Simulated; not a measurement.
Reactions of C2H6AlNO, SMILES `OC=N[CH2][AlH2]`.

Isolated molecules relaxed with PBE0-D4/def2-TZVP; ΔE leaves out vibrations. CBS: MP2 limit from def2 TZ/QZ plus the TZ coupled-cluster correction, frozen cores. This one scheme is used for every species. Double bonds are as drawn, so ΔE can hold a change between cis and trans. Functionals use def2-TZVPP. One conformer a species, not always the lowest. Close contacts that the SMILES don't draw, and that count in the energies: Al···F 2.00 Å in `FC[S][AlH2]`.

| reaction | ωB97M-V (kJ/mol) | CCSD/CBS(def2) (kJ/mol) | CCSD(T)/CBS(def2) (kJ/mol) |
| --- | --- | --- | --- |
| `O/C=N/[CH2][AlH2]` + `FCS` → `FC[S][AlH2]` + `C/N=C/O` | -138 | -139 | -140 |
| `O/C=N/[CH2][AlH2]` → `[CH3][Al]([NH2])[CH]=O` | -170 | -177 | -176 |
| `O/C=N/[CH2][AlH2]` + H₂ → `[CH3][AlH2]` + `N=CO` | -102 | -106 | -101 |
| `O/C=N/[CH2][AlH2]` + `C/C=C/S` → `C/C=C\[S][AlH2]` + `C/N=C/O` | -133 | -129 | -133 |

Largest T1 diagnostic: 0.014, for `N=CO`.

Wall times of runs on species here: PBE0-D4/def2-TZVP vibrational analysis (7 runs), 0.15 s to 2.4 min each. They ran on 2 threads of various AMD EPYC, Arm Neoverse and Intel Xeon processors (where recorded). Some shared hosts; development build.
